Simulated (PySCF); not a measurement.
NICS in isomers of C7H7OPS.

NICS is the negative of the GIAO shielding at a point without a nucleus: at the ring centre (0) and 1 Å above and below it (1); zz is the component along the ring normal. Level: GIAO PBE0/pcSseg-1 (PySCF, non-relativistic, gas phase) on the GFN2-xTB geometries, one conformer each. Atom numbers follow the mapped SMILES.

Problem. Order these rings by mean NICS(1)zz, lowest (most negative) first (ppm).
A. ring C3–P4–C5–O7–C8 in `[CH:1]#[C:2][c:3]1[p:4][c:5]([CH3:6])[o:7][c:8]1[S:9][CH3:10]`
B. ring C3–C4–C5–C6–P7–C8 in `[CH3:1][S:2][c:3]1[cH:4][cH:5][cH:6][p:7][c:8]1[CH:9]=[O:10]`
C. ring C3–C4–C5–P6–C7–C8 in `[CH3:1][S:2][c:3]1[cH:4][cH:5][p:6][cH:7][c:8]1[CH:9]=[O:10]`

Solution. C (-24.8), B (-20.9), A (-18.9).

```csv
SMILES,ring,NICS(0),NICS(1),NICS(1)zz,HOMA,rms pucker (Å),ring atoms with four or more neighbours
CSc1ccpcc1C=O,6-membered ring with P; formal bonds all aromatic,-6.8,-10.4,-24.8,0.94,0.00,0
CSc1cccpc1C=O,6-membered ring with P; formal bonds all aromatic,-5.8,-9.1,-20.9,0.90,0.00,0
C#Cc1pc(C)oc1SC,5-membered ring with O and P; formal bonds all aromatic,-10.1,-9.3,-18.9,0.38,0.00,0
```

NICS(0) gives another order. The isotropic NICS(1) gives another order. HOMA uses Krygowski's 1993 parameters. NICS(1) and NICS(1)zz are means over the two faces.

Cost: 3 timed runs behind this (PBE0/pcSseg-1 NMR shielding; inputs of 17 atoms) took 40 to 52 s of wall time each, on one thread of Arm Neoverse V2 or Intel Xeon Platinum 8581C (where recorded). Some hosts were shared with other jobs.
